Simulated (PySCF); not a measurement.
Computed structure and properties of Pm(CN)3

System: Pm(CN)3 (singlet in the valence; each metal's 4f electrons, 4 of them, lie in its core potential, out of spins and levels); start: displaced along the imaginary mode (C3v). Method: PySCF 2.14.0, RKS PBE, Pm lcecp-1-SVP with ECP50, C def2-SVP, N def2-SVP; non-relativistic Hamiltonian with scalar-relativistic core potentials where named; density fitting; no spin-orbit coupling.

Input of the relaxation:

```python
mol = gto.M(atom='''
Pm     0.00000    -0.00000     0.12354
C      2.41130    -0.00003    -0.25000
N      3.59240    -0.00005    -0.21191
C     -1.20562     2.08826    -0.25000
N     -1.79616     3.11113    -0.21191
C     -1.20568    -2.08823    -0.25000
N     -1.79624    -3.11108    -0.21191''',
    basis={'Pm': 'lcecp-1-SVP', 'C': 'def2-SVP', 'N': 'def2-SVP'},
    ecp={'Pm': 'lcecp-1-SVP'},
    charge=0, spin=0)
mf = dft.RKS(mol, xc='PBE')
mf.grids.atom_grid = (50, 194)  # f atoms: unpruned, at least (60, 302)
mf = mf.density_fit()  # fitting sets: Pm AutoAux, C def2-universal-JKFIT, N def2-universal-JKFIT
mf.conv_tol = 1e-08; mf.max_cycle = 55
mf.kernel(dm0)  # dm0: converged density of the start geometry
# quasi-Newton relaxation in Cartesian coordinates to a largest gradient under 0.00045 Eh/bohr, steps kept in the point group
```

Run from Python with OMP_NUM_THREADS=2; the lines above give its settings. Where DIIS fails, smearing, a level shift and second-order steps follow.
It took 63 s on 2 threads of Arm Neoverse V1, with other jobs on the host, from the converged density of the start.

Course of the relaxation:

```
step  energy above end (eV)  largest force component within the symmetry (eV/Å)
   0                 0.0311                                               0.288
   1                 0.0167                                               0.125
   2                 0.0071                                               0.035
   3                 0.0051                                               0.153
   4                 0.0037                                               0.331
   5                 0.0023                                               0.058
   6                 0.0019                                               0.022
   7                 0.0015                                               0.098
   8                 0.0012                                               0.092
   9                 0.0001                                               0.033
  10                 0.0000                                               0.025
  11                 0.0000                                               0.010
```

Relaxed geometry (C3v):

```xyz
7

Pm    0.0000    0.0000    0.3689
C     2.3372    0.0000   -0.1861
N     3.5057   -0.0001   -0.3576
C    -1.1686    2.0241   -0.1861
N    -1.7528    3.0360   -0.3576
C    -1.1686   -2.0241   -0.1861
N    -1.7529   -3.0360   -0.3576
```

```csv
contact,Å
Pm1–C2 (CN),2.402
Pm1–C4 (CN),2.402
Pm1–C6 (CN),2.402
```

On the finer grid (75, 302):

```yaml
HOMO: -8.01 eV
LUMO: -4.32 eV
Dipole_about_the_centre_of_mass: 4.77 D
Set_of_Mulliken_populations_of_Pm1_outside_the_core_potential: s 2.29, p 6.19, d 1.25, f 0.04
D3_BJ_dispersion_energy_not_in_the_energies: -0.161 eV
```

```json
{"atom": "Pm1", "Mulliken (e)": "1.23", "Löwdin (e)": "0.78", "spin (e)": "0.00"}
{"atom": "C2", "Mulliken (e)": "-0.35", "Löwdin (e)": "-0.25", "spin (e)": "0.00"}
{"atom": "N3", "Mulliken (e)": "-0.06", "Löwdin (e)": "-0.01", "spin (e)": "0.00"}
{"atom": "C4", "Mulliken (e)": "-0.35", "Löwdin (e)": "-0.25", "spin (e)": "0.00"}
{"atom": "N5", "Mulliken (e)": "-0.06", "Löwdin (e)": "-0.01", "spin (e)": "0.00"}
{"atom": "C6", "Mulliken (e)": "-0.35", "Löwdin (e)": "-0.25", "spin (e)": "0.00"}
{"atom": "N7", "Mulliken (e)": "-0.06", "Löwdin (e)": "-0.01", "spin (e)": "0.00"}
```

The 4f levels lie in the core potential and are missing. Their spin isn't counted.

On the grid (50, 194), as all that follows. Harmonic modes: a minimum within the noise of the softest modes; lowest 35 cm⁻¹ (negative: unstable), highest 2168 cm⁻¹, zero-point energy 0.533 eV.

Taking off one CN (charge -1, singlet; the rest: singlet) in vacuum, both parts rigid, costs 8.62 eV; the small basis without counterpoise inflates it. Most of it is the attraction of opposite charges; other ways to part are cheaper, and one spin state was tried for the rest.

Rigid scan of CN along the line from its metal:

(distance to C2 (Å), energy (eV)): (2.10, 0.647), (2.20, 0.254), (2.30, 0.056), (2.40, 0.000), (2.50, 0.045), (2.60, 0.160), (2.80, 0.516), (3.10, 1.173), (3.50, 2.020), (4.00, 2.861)

One start shape was tried, so this needn't be the lowest isomer.

An lcecp potential fixes the number of 4f electrons, so in runs with it no electron can move into or out of that shell.
